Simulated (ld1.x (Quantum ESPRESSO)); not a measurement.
# Building the RRKJ potential for lithium (LDA (PZ), non-relativistic).

Li, norm-conserving RRKJ (Kleinman–Bylander form), made with ld1.x (Quantum ESPRESSO) 7.5 (LDA (PZ), non-relativistic). Core [He], reference 2s1 2p0. Waves: 2s (bound): rc 2.00 bohr; 2p (bound, empty): rc 4.20 bohr; 3d channel at -0.05 Ry: rc 4.45 bohr. Local part: all-electron potential smoothed inside 3.60 bohr (lloc = -2). Core correction: none.

Does this generation succeed?

No. ld1.x (Quantum ESPRESSO) 7.5 stopped with "compute_chi: n is too large": the Bessel-function wave could not be built (negative determinant in compute_phi), and the routine for χ then failed on it.

Run time: the calculation behind this lasted 0.04 s of wall time on one thread (processor not recorded).
